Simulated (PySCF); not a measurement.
**Ag(PF3)(CN): computed shieldings and shifts**

Ag(PF3)(CN), CAgF3NP.

Cartesian coordinates in Å; atom numbers follow the order of the lines, from 1:
```xyz
7

Ag   -0.013    0.038   -0.902
P    -0.005   -0.062    1.428
F    -1.106    0.742    2.210
F     1.281    0.459    2.167
F    -0.158   -1.466    2.120
C    -0.002    0.123   -2.931
N     0.002    0.166   -4.094
```

GIAO calculations in PySCF on the PBE0-D3(BJ)/def2-SVP structure: isolated species, scalar relativity only through the core potential, equivalent atoms averaged; basis pcSseg-1 (def2-TZVP on Ag).

Task: Give the isotropic shieldings (ppm) with PBE0, wB97X-D.

Result: 
```json
{"atoms": "P2", "environment": "phosphorus bonded to Ag, 3 F", "PBE0": "193.7", "wB97X-D": "186.0"}
{"atoms": "F3/F4/F5", "environment": "fluorine bonded to P", "PBE0": "202.0", "wB97X-D": "206.0"}
{"atoms": "N7", "environment": "nitrogen bonded to C", "PBE0": "-92.6", "wB97X-D": "-95.1"}
{"atoms": "C6", "environment": "carbon bonded to Ag, N", "PBE0": "52.2", "wB97X-D": "52.5"}
{"atoms": "HOMO–LUMO gap (eV)", "environment": "–", "PBE0": "6.03", "wB97X-D": "9.69"}
```

Task: And the chemical shifts, against references computed in the same way?

Result: 
| atoms | nucleus, reference | PBE0 | wB97X-D |
| --- | --- | --- | --- |
| P2 | 31P, H3PO4 | 116.5 | 121.2 |
| F3/F4/F5 | 19F, CFCl3 | -24.8 | -18.8 |
| N7 | 15N, NH3 | 358.3 | 359.1 |
| C6 | 13C, TMS | 132.2 | 132.1 |

Task: Which part of the shielding of P2 depends on the functional?

Result: Diamagnetic: PBE0 958, wB97X-D 958 ppm; paramagnetic: PBE0 -765, wB97X-D -772 ppm. The diamagnetic part, set mainly by inner electrons, hardly moves; the paramagnetic part goes with low-lying magnetically allowed excitations and carries the spread.

Ag is described by an effective core potential, so it has no shielding of its own here; spin–orbit effects on the atoms bonded to it, which can be large, are absent, and the values of these neighbours are rough. Unscaled 19F shifts against computed CFCl3 carry errors that often reach 10 to 50 ppm. Experimental scales use liquid or dissolved standards, which lie at an offset from isolated NH3 (liquid NH3: subtract about 20 ppm) and H3PO4. Unscaled 15N shifts of sp2 nitrogen come out 20 to 40 ppm too high even then.

Wall time of the runs with 7 atoms in the input: PBE0/pcSseg-1 Ag:def2-TZVP NMR shielding, 10 s; wB97X-D/pcSseg-1 Ag:def2-TZVP NMR shielding, 14 s. They ran on one thread (processor not recorded). This isn't a like-for-like benchmark.
